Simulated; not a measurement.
**Nudged elastic band run: ClF2H3OSi**

Input:

```yaml
crystal:
  periodic: [false, false, false]
  atoms:
    - { symbol: Si, position_ang: [-0.359323, -0.755144, -0.530472] }
    - { symbol: Cl, position_ang: [1.692434, -0.743269, -0.862725] }
    - { symbol: F, position_ang: [-0.845036, -2.182303, -1.174722] }
    - { symbol: F, position_ang: [-0.682303, -0.956674, 1.06643] }
    - { symbol: H, position_ang: [-1.141135, 0.281391, -1.214151] }
    - { symbol: H, position_ang: [1.13307, 1.646997, 0.570013] }
    - { symbol: O, position_ang: [0.175154, 1.50013, 0.615659] }
    - { symbol: H, position_ang: [0.027138, 1.208771, 1.529968] }
magnetization:
  spin_polarized: true
basis:
  gaussian: { orbitals: cc-pVDZ }
hamiltonian:
  xc: b3lyp
  dispersion: d4
neb:
  order_check: false
  images: 5
  f_tol: 0.05
  max_iterations: 60
  final_atoms:
    - { symbol: Si, position_ang: [-0.94019123, -0.55648209, -0.13178627] }
    - { symbol: Cl, position_ang: [2.5834316, 1.70265516, -0.97556779] }
    - { symbol: F, position_ang: [-0.86433089, -2.17345097, 0.07101735] }
    - { symbol: F, position_ang: [-2.35253501, -0.09087441, 0.5391896] }
    - { symbol: H, position_ang: [-0.86862148, -0.18654716, -1.55137887] }
    - { symbol: H, position_ang: [1.69103556, 1.10090027, -0.22762565] }
    - { symbol: O, position_ang: [0.33242896, 0.17704104, 0.6612108] }
    - { symbol: H, position_ang: [0.41878149, 0.02665715, 1.61494083] }
  initial_path:
    images:
      - { positions_ang: [[-0.359323, -0.755144, -0.530472], [1.692434, -0.743269, -0.862725], [-0.845036, -2.182303, -1.174722], [-0.682303, -0.956674, 1.06643], [-1.141135, 0.281391, -1.214151], [1.13307, 1.646997, 0.570013], [0.175154, 1.50013, 0.615659], [0.027138, 1.208771, 1.529968]] }
      - { positions_ang: [[-0.4168659, -0.66882877, -0.47023778], [1.77014684, -0.61612153, -0.81188429], [-0.74171101, -2.09984168, -1.13752133], [-0.76528053, -0.9759529, 1.07862751], [-1.20947489, 0.28838407, -1.21246368], [1.17684754, 1.43374264, 0.43434063], [0.14443423, 1.41973121, 0.59502235], [0.04190271, 1.21878597, 1.52411658]] }
      - { positions_ang: [[-0.4744088, -0.58251355, -0.41000356], [1.84785968, -0.48897406, -0.76104357], [-0.63838602, -2.01738037, -1.10032066], [-0.84825805, -0.9952318, 1.09082502], [-1.27781478, 0.29537713, -1.21077636], [1.22062508, 1.22048828, 0.29866826], [0.11371447, 1.33933242, 0.5743857], [0.05666742, 1.22880094, 1.51826515]] }
      - { positions_ang: [[-0.53195169, -0.49619832, -0.34976934], [1.92557251, -0.36182659, -0.71020286], [-0.53506103, -1.93491905, -1.06311998], [-0.93123558, -1.0145107, 1.10302253], [-1.34615467, 0.3023702, -1.20908904], [1.26440262, 1.00723392, 0.1629959], [0.0829947, 1.25893363, 0.55374905], [0.07143213, 1.2388159, 1.51241373]] }
      - { positions_ang: [[-0.66803154, -0.51629291, -0.27710832], [2.14485887, 0.326334, -0.79865783], [-0.64481765, -2.01442969, -0.68507421], [-1.40500206, -0.70663193, 0.91507822], [-1.18697694, 0.13939775, -1.32318565], [1.4066136, 1.03845604, 0.03278871], [0.16613946, 0.89830277, 0.58956964], [0.18721525, 0.83476299, 1.54658943]] }
      - { positions_ang: [[-0.80411139, -0.5363875, -0.20444729], [2.36414524, 1.01449458, -0.88711281], [-0.75457427, -2.09394033, -0.30702843], [-1.87876853, -0.39875317, 0.72713391], [-1.02779921, -0.0235747, -1.43728226], [1.54882458, 1.06967816, -0.09741847], [0.24928421, 0.5376719, 0.62539022], [0.30299837, 0.43071007, 1.58076513]] }
      - { positions_ang: [[-0.94019123, -0.55648209, -0.13178627], [2.5834316, 1.70265516, -0.97556779], [-0.86433089, -2.17345097, 0.07101735], [-2.35253501, -0.09087441, 0.5391896], [-0.86862148, -0.18654716, -1.55137887], [1.69103556, 1.10090027, -0.22762565], [0.33242896, 0.17704104, 0.6612108], [0.41878149, 0.02665715, 1.61494083]] }
```

Run as:

```bash
$ dft run input.yaml --threads 2 --pin off --max-ram 3072MiB --backend cpu --events-out ev --progress --plain --runs-dir out
```

Output, in part (warnings, iteration lines, the closing report on the highest movable image, with atoms numbered from 0):

```
NEB end point (image 0): max|allowed force component| = 8.438e-3 eV/Å (the criterion of neb.relax_end_points is 1.000e-2)
NEB end point (image 6): max|allowed force component| = 2.333e-2 eV/Å (the criterion of neb.relax_end_points is 1.000e-2)
NEB iter   1: max|band force component| = 1.165e1 eV/Å  barrier→ = 3.4877 eV  barrier← = 3.5385 eV  Δτ_max = 0.2000 Å  (192 SCF iters)
NEB iter   2: max|band force component| = 5.168e0 eV/Å  barrier→ = 1.5053 eV  barrier← = 1.5561 eV  Δτ_max = 0.1872 Å  (146 SCF iters)
NEB iter   3: max|band force component| = 1.927e0 eV/Å  barrier→ = 1.3143 eV  barrier← = 1.3651 eV  Δτ_max = 0.2000 Å  (145 SCF iters)
NEB iter   4: max|band force component| = 1.846e0 eV/Å  barrier→ = 1.3156 eV  barrier← = 1.3664 eV  Δτ_max = 0.1990 Å  (144 SCF iters)
NEB iter   5: max|band force component| = 2.029e0 eV/Å  barrier→ = 0.9210 eV  barrier← = 0.9717 eV  Δτ_max = 0.0984 Å  (144 SCF iters)
NEB iter   6: max|band force component| = 1.045e0 eV/Å  barrier→ = 0.8141 eV  barrier← = 0.8649 eV  Δτ_max = 0.1920 Å  (139 SCF iters)
NEB iter   7: max|band force component| = 7.165e-1 eV/Å  barrier→ = 0.7629 eV  barrier← = 0.8136 eV  Δτ_max = 0.1984 Å  (137 SCF iters)
NEB iter   8: max|band force component| = 5.463e-1 eV/Å  barrier→ = 0.6937 eV  barrier← = 0.7445 eV  CI = image 2  Δτ_max = 0.2000 Å  (140 SCF iters)
NEB iter   9: max|band force component| = 3.388e-1 eV/Å  barrier→ = 0.7146 eV  barrier← = 0.7654 eV  CI = image 2  Δτ_max = 0.2000 Å  (135 SCF iters)
NEB iter  10: max|band force component| = 2.871e-1 eV/Å  barrier→ = 0.7079 eV  barrier← = 0.7587 eV  CI = image 2  Δτ_max = 0.1815 Å  (139 SCF iters)
NEB iter  11: max|band force component| = 4.032e-1 eV/Å  barrier→ = 0.7742 eV  barrier← = 0.8250 eV  CI = image 2  Δτ_max = 0.0953 Å  (135 SCF iters)
NEB iter  12: max|band force component| = 5.433e-1 eV/Å  barrier→ = 0.8151 eV  barrier← = 0.8659 eV  CI = image 2  Δτ_max = 0.0470 Å  (134 SCF iters)
NEB iter  13: max|band force component| = 4.022e-1 eV/Å  barrier→ = 0.8058 eV  barrier← = 0.8565 eV  CI = image 2  Δτ_max = 0.0781 Å  (135 SCF iters)
NEB iter  14: max|band force component| = 1.420e-1 eV/Å  barrier→ = 0.7902 eV  barrier← = 0.8410 eV  CI = image 2  Δτ_max = 0.0349 Å  (134 SCF iters)
NEB iter  15: max|band force component| = 1.290e-1 eV/Å  barrier→ = 0.7887 eV  barrier← = 0.8394 eV  CI = image 2  Δτ_max = 0.0194 Å  (133 SCF iters)
NEB iter  16: max|band force component| = 6.728e-2 eV/Å  barrier→ = 0.7873 eV  barrier← = 0.8381 eV  CI = image 2  Δτ_max = 0.0321 Å  (127 SCF iters)
NEB iter  17: max|band force component| = 5.488e-2 eV/Å  barrier→ = 0.7869 eV  barrier← = 0.8377 eV  CI = image 2  Δτ_max = 0.0133 Å  (122 SCF iters)
NEB iter  18: max|band force component| = 3.854e-2 eV/Å  barrier→ = 0.7865 eV  barrier← = 0.8373 eV  CI = image 2  Δτ_max = 0.0000 Å  (263 SCF iters)
Total energy: -27935.02762939 eV, -1026.5933303383 hartree
Atom 0 at    -0.572596    -0.363847    -0.281959 Å, force    -0.025248    -0.019573     0.002655 eV/Å
Atom 1 at     1.659658     0.268934    -1.413600 Å, force     0.009332     0.001548    -0.005521 eV/Å
Atom 2 at     0.007868    -1.879805    -0.158346 Å, force     0.006170     0.003432     0.005814 eV/Å
Atom 3 at    -1.827182    -0.442553     0.789194 Å, force    -0.003710     0.002069    -0.008146 eV/Å
Atom 4 at    -1.193065     0.117315    -1.518083 Å, force     0.000028     0.002695    -0.003740 eV/Å
Atom 5 at     1.264370     0.805326     0.121956 Å, force     0.025296    -0.000816    -0.002088 eV/Å
Atom 6 at     0.334436     0.806324     0.746679 Å, force    -0.038315     0.021714     0.015086 eV/Å
Atom 7 at     0.326511     0.688205     1.714158 Å, force     0.026447    -0.011069    -0.004059 eV/Å
Dipole moment:    -0.137241     0.363918     0.596267 e Å
```

The forces met the threshold. A vibrational analysis at the climbing image gives one clearly imaginary mode, 467i cm⁻¹: a first-order saddle point. The orbitals stay closed-shell, which can raise the energy where a bond breaks towards radicals; this wasn't checked here.

Final band (atoms are numbered from 1 in the order of the input):

| image | path coordinate (Å) | energy (eV) | Si1–Cl2 (Å) | H6–O7 (Å) | Si1–O7 (Å) |
| --- | --- | --- | --- | --- | --- |
| 0 | 0.00 | 0.00 | 2.08 | 0.97 | 2.59 |
| 1 | 1.35 | 0.47 | 2.18 | 0.98 | 2.10 |
| 2 | 2.70 | 0.79 | 2.58 | 1.12 | 1.80 |
| 3 | 3.43 | 0.13 | 3.15 | 1.67 | 1.69 |
| 4 | 4.17 | -0.03 | 3.79 | 1.89 | 1.67 |
| 5 | 4.90 | -0.05 | 4.12 | 1.87 | 1.67 |
| 6 | 5.64 | -0.05 | 4.27 | 1.87 | 1.67 |

The run took 4.6 min on 2 threads of Arm Neoverse V2 (shared host), peak memory 0.29 GiB.
